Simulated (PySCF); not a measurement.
[(Me)2Al]2O

Geometry (Å), atoms numbered from 1 in this order:
```xyz
19

Al    0.586   -1.487    0.567
C     0.205   -1.930    2.476
C     1.591   -2.603   -0.747
O    -0.007   -0.007    0.005
Al   -0.588    1.476   -0.559
C    -2.440    1.989   -0.019
C     0.647    2.544   -1.707
H     0.613   -1.176    3.155
H     0.627   -2.893    2.769
H    -0.870   -1.971    2.676
H     0.948   -2.953   -1.560
H     2.401   -2.039   -1.220
H     2.034   -3.487   -0.284
H    -2.563    1.997    1.067
H    -2.709    2.981   -0.386
H    -3.187    1.289   -0.406
H     0.206    3.497   -2.007
H     0.915    2.008   -2.623
H     1.589    2.766   -1.197
```

Method: GIAO KT2/def2-SVP magnetisability, rotational g tensor and spin-rotation constants, non-relativistic, gas phase (PySCF 2.14.0). Geometry: GFN2-xTB.

Problem. Give the nuclear spin-rotation constants along the inertial axes (H = +C I·J) beside the isotropic shieldings.

Solution. Rotational constants 2.3393, 0.8343, 0.6690 GHz. A star marks the isotopologue with that one atom substituted, in its own axes.
```
atom  isotope  Caa (kHz)  Cbb (kHz)  Ccc (kHz)  mean (kHz)  σ (ppm)
 Al1     27Al      1.741      0.428      0.406       0.858    399.2
 Al5     27Al      1.738      0.429      0.406       0.858    399.4
  H8       1H     -0.260     -0.087     -0.004      -0.117     31.9
  H9       1H      0.023     -0.094     -0.080      -0.051     32.0
 H10       1H     -0.263     -0.024     -0.053      -0.114     31.8
 H11       1H     -0.272     -0.090      0.001      -0.120     31.9
 H12       1H     -0.247     -0.021     -0.060      -0.110     31.8
 H13       1H      0.020     -0.095     -0.079      -0.051     32.0
 H14       1H     -0.257     -0.021     -0.057      -0.112     31.9
 H15       1H      0.022     -0.095     -0.080      -0.051     32.1
 H16       1H     -0.268     -0.089     -0.001      -0.119     31.9
 H17       1H      0.022     -0.094     -0.080      -0.051     32.0
 H18       1H     -0.265     -0.024     -0.053      -0.114     31.8
 H19       1H     -0.258     -0.087     -0.005      -0.117     31.9
  C2     13C*      0.221      0.077      0.063       0.120    200.4
  O4     17O*     -0.441     -0.220     -0.095      -0.252    157.7
```
For the geometry as given, no vibrational averaging.

Run time: the PySCF run behind this (19 atoms in its input) took 35 s on one thread of Intel Xeon Platinum 8488C, with a peak memory of 0.53 GiB. The host was shared with other jobs, which can slow a run.
